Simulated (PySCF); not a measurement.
# [Yb(CH3)3]−: from a saddle point downhill

PySCF 2.14.0, RKS PBE0, Yb lcecp-0-SVP with ECP60, C def2-SVP, H def2-SVP; non-relativistic Hamiltonian with scalar-relativistic core potentials where named; density fitting; no spin-orbit coupling. Relaxed within the symmetry of its start, the geometry (C3h) is

```xyz
13

Yb    0.0000    0.0000    0.0000
C     2.6268   -0.0046    0.0000
H     3.0733    0.5108   -0.8795
H     3.0733    0.5108    0.8795
H     3.0805   -1.0201    0.0000
C    -1.3094    2.2772    0.0000
H    -1.9790    2.4061   -0.8795
H    -1.9790    2.4061    0.8795
H    -0.6568    3.1778    0.0000
C    -1.3174   -2.2726    0.0000
H    -1.0942   -2.9169   -0.8795
H    -1.0942   -2.9169    0.8795
H    -2.4236   -2.1577    0.0000
```

and its lowest harmonic modes are -54, -52, -52, 52, 70, 70 cm⁻¹ (negative: unstable). It was moved along the lowest mode and relaxed again, within the group C3 that the move left.

(1) Where does it end, and how much lower?

(2) How do the contacts change?

(3) Is the end a minimum?

An lcecp potential fixes the number of 4f electrons, so in runs with it no electron can move into or out of that shell.

State: singlet in the valence, with the 4f electrons in the core potential.

Answers

(1) In C3, 0.000 eV lower, after 4 steps:
```xyz
13

Yb    0.0000    0.0000   -0.0065
C     2.6277   -0.0039    0.0042
H     3.0835    0.7017   -0.7254
H     3.0623    0.2912    0.9857
H     3.0831   -0.9927   -0.2237
C    -1.3104    2.2776    0.0042
H    -2.1494    2.3196   -0.7254
H    -1.7833    2.5064    0.9857
H    -0.6818    3.1664   -0.2237
C    -1.3173   -2.2737    0.0042
H    -0.9341   -3.0212   -0.7254
H    -1.2790   -2.7976    0.9857
H    -2.4013   -2.1737   -0.2237
```

(2) 
| contact | saddle (Å) | end (Å) |
| --- | --- | --- |
| Yb1–C2 (CH3) | 2.627 | 2.628 |
| Yb1–C6 (CH3) | 2.627 | 2.628 |
| Yb1–C10 (CH3) | 2.627 | 2.628 |


(3) Probably not: 3 of the modes stay unstable (below −25 cm⁻¹), though so soft as to be near the noise; lowest modes -36, -36, -36, 53, 71, 71 cm⁻¹.

Cost: 4 timed runs behind this (inputs of 13 atoms) took 22 s to 2.3 min of wall time each, on 2 threads of Intel Xeon 6975P-C (Granite Rapids). The hosts were shared with other jobs.
